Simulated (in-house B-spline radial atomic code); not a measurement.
A calculation on Cf⁵⁺: its settings, and results tabulated from the run. Level of theory: scalar-relativistic (X2C) M06-2X, spin-polarised, spherical fractional occupations, Fermi nucleus of rms radius 5.84348 fm; calculated with a radial B-spline atomic code at the basis-set limit.

Command:
```bash
python run_scf.py task.json out
```
Settings (nuclear radius in fm, mass in u):
```
Z                98
configuration    [Rn] 5f7
hamiltonian      x2c
method           m062x
spin_polarised   True
nucleus          fermi
rms_radius       5.84348
atomic_mass      251.07959
speed_of_light   137.035999084
```

Output (hartree, bohr):
```
 radial grid: 70 intervals, B-splines of order 8, outer radius 33.6842 bohr

 iter        energy (Eh)    residual
    1      -32954.431285    2.95e-01
    2      -32954.463427    4.64e-03
    3      -32954.463615    3.24e-03
    4      -32954.463691    2.34e-03
    5      -32954.463724    1.70e-03
    6      -32954.463738    1.25e-03
    7      -32954.463745    9.33e-04
    8      -32954.463748    7.32e-04
    9      -32954.463750    6.05e-04
   10      -32954.463751    5.70e-04
   11      -32954.463752    5.44e-04
   12      -32954.463753    5.46e-04
   13      -32954.463753    5.53e-04
   14      -32954.463754    5.61e-04
   15      -32954.463754    5.70e-04
   16      -32954.463755    5.81e-04
   17      -32954.463756    6.58e-04
   18      -32954.463756    6.58e-04
   19      -32954.463758    4.72e-04
   20      -32954.463758    2.59e-04
   21      -32954.463758    1.29e-04
   22      -32954.463758    2.94e-04
   23      -32954.463758    2.14e-05
   24      -32954.463758    2.86e-05
   25      -32954.463758    2.15e-05
   26      -32954.463758    2.14e-05
   27      -32954.463758    1.95e-05
   28      -32954.463758    2.28e-06
   29      -32954.463758    2.53e-06
   30      -32954.463758    8.44e-07

 total energy                    -32954.46376
 kinetic                           41896.2967
 electron-nucleus                 -86311.2482
 Hartree                           12009.8609
 exact exchange                     -289.9816
 exchange-correlation               -259.3916

 orbital      occ     eigenvalue          <r>       <r^2>       <1/r>       r_max
 1s up      1.000     -4976.2596    0.0114136 0.000190848     162.931    0.006097
 1s down    1.000     -4976.2598    0.0114136 0.000190848     162.931    0.006097
 2s up      1.000      -957.9810    0.0509016  0.00314749     39.3783     0.04346
 2s down    1.000      -957.9789    0.0509012  0.00314744     39.3785     0.04346
 2p up      3.000      -786.0603     0.048398  0.00289358     27.0309     0.03706
 2p down    3.000      -786.0582    0.0483975   0.0028935     27.0311     0.03706
 3s up      1.000      -250.0104      0.13367   0.0206224     13.7053      0.1244
 3s down    1.000      -249.9714     0.133666   0.0206211      13.706      0.1244
 3p up      3.000      -202.6597     0.138682   0.0224496     10.5049      0.1279
 3p down    3.000      -202.6128     0.138674   0.0224475     10.5056      0.1279
 3d up      5.000      -161.9174     0.127765   0.0190853     9.37515      0.1052
 3d down    5.000      -161.8617     0.127747     0.01908     9.37645      0.1052
 4s up      1.000       -68.5402     0.289091   0.0945498     5.74192      0.2764
 4s down    1.000       -68.5056     0.289094   0.0945492     5.74156      0.2765
 4p up      3.000       -52.9372     0.312408    0.111025     4.63737      0.2967
 4p down    3.000       -52.9029      0.31238    0.110997     4.63742      0.2967
 4d up      5.000       -37.5412     0.324677    0.121317     4.10072      0.3006
 4d down    5.000       -37.5038      0.32455    0.121197     4.10152      0.3006
 5s up      1.000       -17.9196     0.589165    0.388501     2.55978      0.5644
 5s down    1.000       -17.7988     0.588301    0.387474     2.56674      0.5634
 5p up      3.000       -12.8044     0.662999    0.493944     2.09864      0.6267
 5p down    3.000       -12.6348     0.661754    0.492168     2.10471      0.6254
 4f up      7.000       -22.2008     0.315447    0.115685     3.74325      0.2573
 4f down    7.000       -22.1275     0.315623     0.11579      3.7407      0.2576
 5d up      5.000        -7.5172     0.771231    0.675202     1.73172      0.7039
 5d down    5.000        -7.2416     0.768807    0.670959     1.73834      0.7022
 6s up      1.000        -4.6272      1.25305     1.74673     1.09409       1.169
 6s down    1.000        -4.4805      1.26133     1.77216     1.08731       1.173
 6p up      3.000        -3.2044      1.48118     2.44725    0.886887       1.369
 6p down    3.000        -3.0758       1.5096      2.5435    0.866955       1.383
 5f up      7.000        -2.6934      1.03661     1.26074      1.2522      0.8509
```

Time taken, with all properties: 11 s on 1 thread of Arm Neoverse N1, on a shared host.

One-electron X2C: radii and densities carry no picture-change correction, so inner-shell <1/r> comes out high (for 1s by about 2 % at Z = 33, 5 % at 54, 10 % at 75, 30 % at 118) and <r> low.
